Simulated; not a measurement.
Task: Isoelectronic series with 52 electrons, each ion in its NIST ground configuration. Calculated with a radial shooting solver on a logarithmic mesh with Libxc functionals: Dirac Kohn-Sham, LDA (Slater exchange, Perdew-Wang correlation), spin-unpolarised, spherical densities, point nucleus; open shells fill j = l - 1/2 first. Total energies (hartree) and mean radii <r> (bohr) (* marks an orbital that is empty in some or all of the ions):

ion            configuration  E (hartree)  5p3/2*   4f5/2  5p1/2*  5s1/2*   4d5/2
Pm9+   [Kr] 4d10 4f3 5s2 5p1   -9998.7847   1.408  0.7963   1.359   1.276  0.6780
Dy14+      [Kr] 4d10 4f4 5s2  -12098.1525   1.154  0.6177   1.110   1.063  0.5826
Lu19+          [Kr] 4d10 4f6  -14436.2834  0.9882  0.5219  0.9471  0.9161  0.5148
Os24+          [Kr] 4d10 4f6  -17022.5493  0.8574  0.4457  0.8175  0.7973  0.4562
Tl29+          [Kr] 4d10 4f6  -19870.0111  0.7584  0.3907  0.7186  0.7052  0.4098
Pa39+          [Kr] 4d10 4f6  -26419.5533  0.6169  0.3154  0.5757  0.5697  0.3405
Cm44+          [Kr] 4d10 4f6  -30169.1806  0.5643  0.2880  0.5217  0.5179  0.3140

Estimate the row of Rn34+ ([Kr] 4d10 4f6).

Result: E (hartree) -22995.3744; 5p3/2* 0.6803; 4f5/2 0.3487; 5p1/2* 0.6401; 5s1/2* 0.6310; 4d5/2 0.3719.

Cost: 8 timed runs behind this took 0.18 to 0.22 s of wall time each (median 0.19 s), on one thread (processor not recorded).
